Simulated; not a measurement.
Coulomb parameter of the 5f shell of the einsteinium ion Es3+ in the model configuration [Rn] 5f9 7p1, as a second difference U = [E(n + 0.25) + E(n - 0.25) - 2 E(n)] / (0.25)^2 with all orbitals relaxed. "Bare": the charge of the atom changes with n. "Screened": the 7p shell takes up the change at fixed total charge, which measures U(5f,5f) + U(7p,7p) - 2 U(5f,7p). All-electron calculation, Dirac Kohn-Sham, PBE, spin-unpolarised, spherical densities, finite nucleus; open shells are shared between the two j in proportion to 2j + 1; Fermi nuclear charge, rms radius 5.85 fm (estimated from 0.836 A^(1/3) + 0.57 fm). Program: a radial shooting solver on a logarithmic mesh with Libxc functionals.

case	configuration	E - E(n) (eV)
start	[Rn] 5f9 7p1	0.000
bare +0.25	[Rn] 5f9.25 7p1	-9.921
bare -0.25	[Rn] 5f8.75 7p1	10.928
screened +0.25	[Rn] 5f9.25 7p0.75	-5.304
screened -0.25	[Rn] 5f8.75 7p1.25	5.689

U(bare) = 16.124 eV, U(screened by 7p) = 6.171 eV.

Timing: 5 timed runs behind this took 0.28 s of wall time each, on one thread (processor not recorded).
